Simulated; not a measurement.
Reactions of Cl2H4O2Si2 (`O[SiH](O)[SiH](Cl)Cl`).

Program: an electronic-structure code. Geometries: PBE0-D4/def2-TZVP. ΔE: electronic, gas phase. CBS: MP2 limit from def2 TZ/QZ plus the TZ coupled-cluster correction, frozen cores. def2 core potentials past Kr. For Br, In, Te outer-core shells are correlated without core-valence functions, which leaves a few kJ/mol of doubt a bond. Scalar relativity is left out up to krypton. Each species was taken in one conformer, which may not be the lowest.

Q: Order these by ΔE at CCSD(T)/CBS, lowest first. (Best estimate.)
A. `O[SiH](O)[SiH](Cl)Cl` + `C=C[SiH2]S` → `C=C[SiH2]S[SiH](Cl)Cl` + `O[SiH2]O`
B. `O[SiH](O)[SiH](Cl)Cl` + `[OH][InH][F]` → `O[SiH](F)[SiH](Cl)Cl` + `[OH][InH][OH]`
C. `O[SiH](O)[SiH](Cl)Cl` + `O=C[TeH]` → `O[SiH2][SiH](Cl)Cl` + `O=C(O)[TeH]`
D. `O[SiH](O)[SiH](Cl)Cl` + `O[Si](F)(F)F` → `O[SiH](O)O[Si](F)(F)F` + `Cl[SiH2]Cl`
E. `O[SiH](O)[SiH](Cl)Cl` + `C[SiH](F)S` → `C[SiH](F)S[SiH](O)O` + `Cl[SiH2]Cl`
F. `O[SiH](O)[SiH](Cl)Cl` + `CCB(Cl)Br` → `O[SiH](Cl)[SiH](Cl)Cl` + `CCB(O)Br`

A: D (-35.9 kcal/mol), E (-21.9 kcal/mol), A (-19.7 kcal/mol), F (-9.9 kcal/mol), B (-2.8 kcal/mol), C (+22.8 kcal/mol).

Largest T1 diagnostic: 0.017, for `[OH][InH][OH]`.

Wall times of runs on species here: PBE0-D4/def2-TZVP vibrational analysis (12 runs), 25 s to 3.6 min each. They ran on 2 to 4 threads of various Arm Neoverse and Intel Xeon processors (where recorded), plus one NVIDIA H100 GPU for one of the runs. Some shared hosts and GPUs; development build.
